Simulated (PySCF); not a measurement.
# Ionising AsAt

UHF; As def2-SVP, At def2-SVP with ECP60; scalar-relativistic core potentials (PySCF 2.14). Neutral (UHF): triplet (π ↑↑), Re = 2.648 Å, ωe = 209 cm⁻¹, De = 0.65 eV, HOMO -9.00 eV, LUMO 0.76 eV.

AsAt⁺ (ROHF): doublet (π ↑), Re = 2.479 Å, ωe = 282 cm⁻¹. The energies at the minima are -2495.29426 hartree for AsAt and -2494.97486 for AsAt⁺.

Q: Work out the adiabatic ionisation energy, without and with harmonic zero-point energies (1 hartree = 27.2114 eV, 1 eV = 8065.5 cm⁻¹), and the change of the bond length.

A: At HF: 0.31940 hartree = 8.691 eV between the minima; the zero-point term (282.0 − 209.0)/2 cm⁻¹ = +0.005 eV makes it 8.696 eV. Re changes by -16.9 pm against the neutral. The electron leaves a π orbital, and the shorter bond of the ion fits an antibonding orbital, or a change in how ionic the bond is.

UHF and ROHF references stand side by side, which adds small steps between rows. These are scalar-relativistic numbers at best; spin–orbit coupling would shift them, the dissociation energy most. UHF is strongly spin-contaminated for AsAt⁺, so the ROHF reference used there is far from stable. Hartree–Fock leaves out correlation, which carries a large part of most bond energies and some tenths to 1 eV of ionisation energies. States were picked by a PBE0 search and need not be the measured ground states.

Neutral and ion stand on different kinds of reference determinant, which adds to the error of the difference.
